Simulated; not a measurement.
Ta3+, configuration [Kr] 4d10 4f14 5s1.75 5p6 5d2 5f0.25 (fractional occupations, a model configuration). Method: scalar-relativistic Kohn-Sham, PBE, spin-polarised, spherical densities, finite nucleus; open shells are filled with parallel spins first (spin-orbit coupling, left out, can overturn this in heavy ions); Fermi nuclear charge, rms radius 5.3507 fm; computed with a radial shooting solver on a logarithmic mesh with Libxc functionals.

X-ray form factor f0, the Fourier transform of the density (f0(0) = 70):

sin(theta)/lambda (1/angstrom)  f0 (electrons)
0.05                                    69.301
0.1                                     67.428
0.15                                    64.764
0.2                                     61.610
0.25                                    58.222
0.3                                     54.812
0.4                                     48.418
0.5                                     42.886
0.6                                     38.181
0.8                                     30.647
1                                       25.018
1.25                                    20.196
1.5                                     17.192
2                                       13.618

Cost: the calculation behind this needed 0.32 s of wall time on one thread (processor not recorded).
